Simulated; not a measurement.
Species: Bh III. Configuration: [Rn] 5f14 6d3.75 7s1 7d0.25 (fractional occupations, a model configuration). Calculated with a radial shooting solver on a logarithmic mesh with Libxc functionals: scalar-relativistic Kohn-Sham, r2SCAN, spin-polarised, spherical densities, finite nucleus; open shells are filled with parallel spins first (spin-orbit coupling, left out, can overturn this in heavy ions); meta-GGA in the generalised Kohn-Sham scheme; Fermi nuclear charge, rms radius 5.97 fm (estimated from 0.836 A^(1/3) + 0.57 fm).

Normalised radial functions P(r) = r R(r), r in bohr:

```
   r/bohr * 6d down (the largest magnitude, 0.807, reaches the edge; | marks zero)
 0.002504                             *
 0.004145                             *
 0.006807                             *
  0.01127                             *
  0.01865                             |*
  0.03088                             |  *
   0.0507                             |     *
  0.08393                             |     *
   0.1389                           * |
   0.2281                    *        |
   0.3777                             |     *
   0.6251                             |         *
    1.035             *               |
    1.699  *                          |
    2.813               *             |
    4.656                          *  |
    7.646                             *
    12.66                             *
```

6d down (empty): eigenvalue -19.995 eV, 3 radial nodes at r = 0.126, 0.324, 0.781 bohr, <r> = 1.91 bohr, 90 % of the charge inside 2.88 bohr.

The run behind this needed 0.34 s (wall time) on one thread (processor not recorded).
